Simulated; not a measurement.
Isomers of C$_{10}$H$_{12}$F$_{6}$NiO$_{6}$ (triplet), relaxed with PBE-D4/def2-SVP; total energies from the program at PBE0-D4/def2-TZVP.

| isomer | description | energy (Eh) |
| --- | --- | --- |
| A | trans-Ni(H2O)2(tfac)2 (C₁₀H₁₂F₆NiO₆) | -2946.07537 |
| B | cis-Ni(H2O)2(tfac)2 (C10H12F6NiO6) | -2946.08076 |

Single mean-field runs in def2-TZVP are fitted with def2-universal-jkfit.

Question: Work out the relative energies (1 Eh = 2625.5 kJ/mol) and the Boltzmann populations at 800 K from electronic energies alone (R = 8.314 J/mol/K).

Answer: ΔE: A 14.2, B 0.0 kJ/mol. RT = 6.65 kJ/mol. Factors exp(−ΔE/RT): A 0.118, B 1; sum 1.118. Populations: A 10.6 %, B 89.4 %. Zero-point energy, vibrational entropy and symmetry numbers are left out and can shift these; an error of 4 kJ/mol changes a ratio by a factor of 1.8. Over the other density-functional and correlated levels in def2 sets, the gap between B and A ranges from 8 to 29 kJ/mol.

Cost: of two timed runs behind this (PBE0-D4/def2-TZVP single point; inputs of 35 atoms), the shorter took 8.5 s of wall time and the longer 11 s, on one NVIDIA H100 GPU, with 2 threads of AMD EPYC 7R13. The hosts and some GPUs were shared, so the times are rough. The program was a development build.
